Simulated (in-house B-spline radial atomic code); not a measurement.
Orbital energies and mean radii along the 69-electron series, configuration 1s2 2s2 2p6 3s2 3p6 3d10 4s2 4p6 4d10 4f14 5s2 5p6 5d3/2(1). The effective charge is n√(-2ε), a non-relativistic measure. Computed with a radial B-spline atomic code at the basis-set limit: Dirac-Hartree-Fock, jj configuration that fills j = l - 1/2 first, finite nuclei.

```tsv
ion	Z	energy of 5d3/2 (Eh)	mean radius of 5d3/2 (bohr)	energy of 4f5/2 (Eh)	mean radius of 4f5/2 (bohr)	energy of 5s1/2 (Eh)	mean radius of 5s1/2 (bohr)	effective charge of 5d3/2
Md32+	101	-36.58	0.61551	-57.789	0.28966	-49.662	0.52916	42.767
No33+	102	-38.47	0.60315	-60.698	0.28467	-52.105	0.51884	43.858
Lr34+	103	-40.405	0.59129	-63.67	0.27986	-54.61	0.50885	44.947
Rf35+	104	-42.383	0.5799	-66.705	0.27521	-57.183	0.49915	46.034
Db36+	105	-44.406	0.56895	-69.804	0.27073	-59.822	0.48974	47.12
Sg37+	106	-46.473	0.55841	-72.966	0.26639	-62.529	0.48059	48.204
Bh38+	107	-48.584	0.54825	-76.191	0.26219	-65.305	0.4717	49.287
```

Task: How does the screening of 5d3/2 change?

Result: Z less the effective charge goes from 58.23 at Z = 101 to 57.71 at Z = 107.

Time and hardware: 7 timed runs behind this took 0.68 to 2 s of wall time each (median 0.93 s), on one thread (processor not recorded).
